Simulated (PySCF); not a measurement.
Someone meant to run MN15/3-21G (PySCF) on F$_{6}$Nb (SMILES [F][Nb-]([F])([F])([F])([F])[F]), charge -1, singlet, at a GFN2-xTB geometry (such geometries of metal compounds can be far from the true shape) (all electrons, no relativity).

The PySCF input:
```python
from pyscf import gto, scf, dft

mol = gto.M(
    atom='''
Nb    0.000000    0.000000   -0.000000
F     1.115274   -0.477378   -1.407186
F    -1.115274    0.477378    1.407186
F    -1.171523    0.799872   -1.199849
F    -0.914110   -1.607549   -0.179134
F     0.914110    1.607549    0.179134
F     1.171523   -0.799872    1.199849
''',
    basis='3-21g',
    charge=-1,
    spin=0,
    verbose=4,
)

mf = dft.RKS(mol)
mf.xc = 'mn15'
mf.kernel
print('E =', mf.e_tot)
```

Output, abridged:

```
PySCF version 2.14.0

[INPUT] verbose = 4
[INPUT] num. atoms = 7
[INPUT] num. electrons = 96
[INPUT] charge = -1
[INPUT] spin (= nelec alpha-beta = 2S) = 0
[INPUT] symmetry False subgroup None
[INPUT] Mole.unit = angstrom
[INPUT] Symbol           X                Y                Z      unit          X                Y                Z       unit  Magmom
[INPUT]  1 Nb     0.000000000000   0.000000000000   0.000000000000 AA    0.000000000000   0.000000000000   0.000000000000 Bohr   0.0
[INPUT]  2 F      1.115274000000  -0.477378000000  -1.407186000000 AA    2.107562413848  -0.902113677893  -2.659196146322 Bohr   0.0
[INPUT]  3 F     -1.115274000000   0.477378000000   1.407186000000 AA   -2.107562413848   0.902113677893   2.659196146322 Bohr   0.0
[INPUT]  4 F     -1.171523000000   0.799872000000  -1.199849000000 AA   -2.213857618629   1.511539014708  -2.267386000833 Bohr   0.0
[INPUT]  5 F     -0.914110000000  -1.607549000000  -0.179134000000 AA   -1.727417547726  -3.037827341818  -0.338514199598 Bohr   0.0
[INPUT]  6 F      0.914110000000   1.607549000000   0.179134000000 AA    1.727417547726   3.037827341818   0.338514199598 Bohr   0.0
[INPUT]  7 F      1.171523000000  -0.799872000000   1.199849000000 AA    2.213857618629  -1.511539014708   2.267386000833 Bohr   0.0

nuclear repulsion = 860.959302782766
number of shells = 44
number of NR pGTOs = 171
number of NR cGTOs = 90
basis = 3-21g
ecp = {}
E = 0
```

Why isn't this the intended calculation, and what should change?

mf.kernel was named but not called. No SCF is run; the script ends without an error and prints an energy of 0. Mend: mf.kernel().
```diff
 mf.xc = 'mn15'
-mf.kernel
-print('E =', mf.e_tot)
+mf.kernel()
```
The mended run converges to -4333.22173 Eh.
